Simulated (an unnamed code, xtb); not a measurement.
Isomers of C5H4F2 in order of energy

3 gas-phase structures of C5H4F2, from a drawn sample of its isomers (lower ones may exist). Each was relaxed with GFN2-xTB:

A. `FC1=C[C@H](F)C=C1`, a singlet
B. `C=C1C=C(F)[C@@H]1F`, a singlet
C. `FC1=C(F)CC=C1`, a singlet

Question: Estimate their order in r2SCAN-D4/def2-SVP energy at these geometries, lowest first.

Answer: Calculated order at r2SCAN-D4/def2-SVP: C (0.0), A (3.0), B (24.2) kcal/mol.

Energies above the lowest of each column, in kcal/mol; the last columns are at B3LYP/def2-SVP geometries:

| structure | GFN2-xTB | HF/STO-3G | r2SCAN-D4/def2-SVP | B3LYP/def2-SVP | CCSD(T)/def2-SVP + ΔMP2/def2-TZVPP |
| --- | --- | --- | --- | --- | --- |
| C | 0.0 | 0.0 | 0.0 | 0.0 | 0.3 |
| A | 4.7 | 7.0 | 3.0 | 2.2 | 0.0 |
| B | 28.1 | 33.6 | 24.2 | 22.5 | 21.9 |

CCSD(T)/def2-SVP + ΔMP2/def2-TZVPP has A and C within 1 kcal/mol of each other at the bottom, and every level picks one of them. CCSD(T)/def2-SVP + ΔMP2/def2-TZVPP orders those it was run on as A (0.0), C (0.3), B (21.9) kcal/mol. Less than 1 kcal/mol parts A and C, so the order within that pair means little. ΔMP2 is the change of the MP2 energy from the smaller to the larger basis.

Programs: unnamed code, xtb 6.7.1.

Wall-clock times with 11 atoms in the input: unnamed code (15 runs), 0.35 to 28 s each. They ran on 2 threads of Intel Xeon at 2.7 GHz. Each time covers all that its run computed. The hosts were shared with other jobs. The unnamed code was a development build.
